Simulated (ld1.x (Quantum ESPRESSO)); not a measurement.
# u(r) = r·R(r): atom against pseudo-atom (protactinium (Pa))

Columns: radius, all-electron u(r) and pseudo u(r) of the 5f shell (level -2.37 eV) of protactinium in the configuration [Xe] 4f14 5d10 5f2 6s2 6p6 6d1 7s2 7p0; PBEsol, scalar-relativistic, PAW scheme, ld1.x (Quantum ESPRESSO) 7.5.

```
r (bohr)  all-electron   pseudo
   0.143        0.2616  -0.0023
   0.285        0.3697  -0.0323
   0.428        0.0574  -0.1344
   0.570       -0.3113  -0.3196
   0.713       -0.5870  -0.5445
   0.855       -0.7472  -0.7290
   0.998       -0.8195  -0.8242
   1.140       -0.8332  -0.8370
   1.283       -0.8118  -0.8118
   1.425       -0.7711  -0.7711
   1.568       -0.7202  -0.7202
   1.710       -0.6658  -0.6658
   1.853       -0.6108  -0.6108
   1.995       -0.5581  -0.5581
   2.138       -0.5082  -0.5082
   2.280       -0.4623  -0.4623
   2.423       -0.4199  -0.4199
   2.565       -0.3818  -0.3818
   2.708       -0.3470  -0.3470
   2.850       -0.3160  -0.3160
   2.992       -0.2881  -0.2881
   3.135       -0.2629  -0.2629
   3.278       -0.2402  -0.2402
   3.420       -0.2199  -0.2199
   3.563       -0.2015  -0.2015
   3.705       -0.1850  -0.1850
```

How many radial nodes do the two functions have?

The all-electron 5f function has n − l − 1 = 1; the pseudo-wave has 0, since the states of the same l below it are removed with the core.

At about which radius was the pseudo-wave matched?

1.30 bohr, where the columns begin to agree (steps of 0.14 bohr).

Is the pseudo-wave norm-conserving?

No, it belongs to a PAW set: the norm inside the radius is not constrained, and the difference is carried by the augmentation charge.

The calculation behind this took 2.6 s of wall time on one thread (processor not recorded).
